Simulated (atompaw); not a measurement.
**Building the PAW (atompaw) potential for radium (PBE, scalar-relativistic).**

- Element: Ra (Z = 88)
- Generator: atompaw 4.2.0.5
- Type: PAW
- Functional: PBE
- Relativity: scalar-relativistic
- Frozen core: [Xe] 4f14 5d10
- Valence charge: 10
- Reference configuration: 6s2 6p6 6d0 7s1.5 7p0.5
- Partial waves: 6s (bound): rc 2.40 bohr; 7s (bound): rc 3.00 bohr; 6p (bound): rc 3.00 bohr; 7p (bound): rc 3.00 bohr; 6d (bound, empty): rc 3.00 bohr; 6d channel at 0.4 Ry: rc 3.00 bohr
- Local potential: ultrasoft scheme with l = 3 at 0 Ry, radius 1.95 bohr
- Core correction: smooth core density matched at 2.45 bohr
- Augmentation charge: sinc compensation charge, radius 2.85 bohr; PAW radius 3.00 bohr; waves and projectors: custom rrkj vanderbiltortho

All-electron outer shells of the reference configuration (PBE, scalar-relativistic, ld1.x):

```tsv
shell	level (eV)	outermost node (bohr)	outermost maximum (bohr)
5p	-160.34	0.43	0.77
5d	-69.92	0.46	0.88
6s	-35.68	0.86	1.53
6p	-17.27	0.98	1.84
7s	-3.67	1.99	4.05
6d	-1.77	1.22	2.96
7p	-1.33	2.55	5.67
```

Question: Does this generation succeed?

Answer: No. atompaw 4.2.0.5 stopped with "atompaw: The overlap operator has at least one negative eigenvalue!": the overlap operator built from these waves and projectors is not positive definite.

Timing: the atompaw run behind this lasted 9 s of wall time on one thread (processor not recorded).
